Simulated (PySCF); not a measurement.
Al2F2H4, neutral, multiplicity 1. Atoms are numbered in the order given.

```xyz
8

Al     0.0000     0.0000    -1.4180
Al     0.0000     0.0000     1.4180
F      0.0000    -1.1824     0.0000
H      1.4179     0.0000    -2.1047
H     -1.4179     0.0000    -2.1047
F      0.0000     1.1824     0.0000
H      1.4179     0.0000     2.1047
H     -1.4179     0.0000     2.1047
```

Geometry: r2SCAN-D4/def2-SVP. The isomer is the one that the SMILES or the coordinates give; other isomers of the formula were not compared.

Calculation: B3LYP/pcSseg-1 (PySCF).

GIAO shieldings, no solvent; atoms alike by connectivity are averaged. δ = σ(ref) − σ: ¹⁹F against CFCl3 (σ = 161.7 ppm); ¹H against TMS (σ = 31.68 ppm), references at their B3LYP-D3(BJ)/def2-TZVP geometries, non-relativistic.

Computed chemical shifts:
| nucleus | atoms | count | δ (ppm) |
|---|---|---|---|
| ¹⁹F | F3, F6 | 2 | -194.3 |
| ¹H | H4, H5, H7, H8 | 4 | 4.64 |
